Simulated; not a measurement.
```yaml
crystal:
  periodic: [false, false, false]
  atoms:
    - {symbol: In, position_ang: [1.369636, 1.485504, -0.040980]}
    - {symbol: H, position_ang: [3.108132, 1.560720, 0.014459]}
    - {symbol: H, position_ang: [0.458765, 2.973195, -0.081904]}
    - {symbol: C, position_ang: [0.249392, -0.403809, -0.043592]}
    - {symbol: C, position_ang: [-0.701721, -0.467114, -1.233026]}
    - {symbol: C, position_ang: [-0.490890, -0.575583, 1.278866]}
    - {symbol: H, position_ang: [0.997387, -1.208553, -0.139015]}
    - {symbol: H, position_ang: [-0.176605, -0.416886, -2.201106]}
    - {symbol: H, position_ang: [-1.438698, 0.353883, -1.216465]}
    - {symbol: H, position_ang: [-1.279028, -1.411337, -1.231087]}
    - {symbol: H, position_ang: [-1.066375, -1.520819, 1.291635]}
    - {symbol: H, position_ang: [0.187913, -0.605008, 2.147185]}
    - {symbol: H, position_ang: [-1.217918, 0.235817, 1.455031]}
basis:
  gaussian: {orbitals: def2-mTZVPP, final_grid: {core_spheres: 20, valence_spheres: 16, degree: 47}}
total_charge: 1
magnetization: {spin_polarized: true, initial_magnetization: 1}
hamiltonian: {xc: {name: B97}}
scf: {lower_state_search: off}
```

```sh
$ dft run in.yaml --threads 4 --pin off --events-out ev --progress --plain --max-ram 3916MiB
```

It prints (some lines left out):

```
Functional definition: B97
1485 factors; their error is unknown
mean field evaluation 1: about -8397.4467 eV, gradient 6.8e1 eV
mean field evaluation 2: about -8206.8651 eV, gradient 1.5e2 eV
mean field evaluation 4: about -8420.1244 eV, gradient 2.0e1 eV
mean field evaluation 8: about -8422.8349 eV, gradient 3.1e-1 eV
mean field evaluation 16: about -8422.8479 eV, gradient 2.2e-3 eV
mean field -8422.84785375 eV, -309.5339494140 hartree, gradient 5.2e-6 eV, S^2 0.753511; 0 other end points of the search recorded, 0 dependent functions left out
reference -8422.84789272 eV, -309.5339508462 hartree; 24, 23 occupied and 114, 115 virtual orbitals, 1485 factors
Total energy: -8422.84789272 eV, -309.5339508462 hartree
Checks for a lower state left out: stability, starts, cluster_reference, orbital_swaps, neighbouring_geometries, increment
```

It took 3.7 s on 4 threads of Arm Neoverse V2 on a shared host.

In the def2 sets In takes a core potential; there is no spin–orbit coupling.
